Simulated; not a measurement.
Results of a calculation; reference values are marked as such.
Neutral copernicium, 112 electrons, occupied as [Rn] 5f14 6d10 7d2 (a chosen configuration; the ground configuration is not known). Level of theory: scalar-relativistic Kohn-Sham, r2SCAN, spin-polarised, spherical densities, finite nucleus; open shells are filled with parallel spins first (spin-orbit coupling, left out, can overturn this in heavy ions); meta-GGA in the generalised Kohn-Sham scheme; Fermi nuclear charge, rms radius 6.07 fm (estimated from 0.836 A^(1/3) + 0.57 fm) (a radial shooting solver on a logarithmic mesh with Libxc functionals).

Local quantities along the radius. ELF = 1/(1 + alpha^2) is the electron localisation function; alpha = (tau - tau_W)/tau_unif compares the Pauli kinetic energy density with that of the uniform gas (summed over spins); -r V(r) is the screened charge that the Kohn-Sham potential of spin up presents (atomic units). tau is taken from the large components.

r (bohr)	ELF	alpha	-r V(r)
0.0004473	1.000	0.01002	111.7
0.000631	1.000	0.01250	111.5
0.0008901	1.000	0.01622	111.3
0.001256	1.000	0.02210	110.9
0.001785	0.999	0.03243	110.4
0.002518	0.997	0.05144	109.8
0.003552	0.992	0.09128	108.9
0.005011	0.967	0.1860	107.7
0.007068	0.842	0.4331	106.1
0.00997	0.503	0.9946	103.8
0.01406	0.335	1.410	101.0
0.02	0.550	0.9042	97.32
0.02821	0.752	0.5742	92.71
0.03979	0.616	0.7900	86.88
0.05612	0.347	1.372	79.69
0.07917	0.616	0.7894	71.67
0.1117	0.613	0.7945	62.27
0.1575	0.350	1.364	51.94
0.224	0.697	0.6600	41.67
0.3159	0.415	1.188	31.65
0.4457	0.504	0.9928	23.04
0.6286	0.601	0.8154	15.39
0.8867	0.427	1.157	9.587
1.251	0.587	0.8387	5.802
1.764	0.488	1.024	3.500
2.509	0.178	2.152	2.045
3.539	0.013	8.664	1.488
4.992	0.096	3.064	1.228
7.041	0.184	2.106	1.022
9.932	0.106	2.904	0.6847
14.01	0.013	8.607	0.4024
19.76	0.000	66.78	0.1272

On this mesh the ELF has minima near r = 0.014, 0.056, 0.16, 0.37, 0.89, 3.5 bohr, which separate the shells, and maxima near 0.028 (0.75), 0.094 (0.70), 0.22 (0.70), 0.53 (0.65), 1.3 (0.59), 7.0 (0.18).

The calculation behind this took 0.58 s of wall time on one thread of Arm Neoverse N1. The host was shared with other jobs.
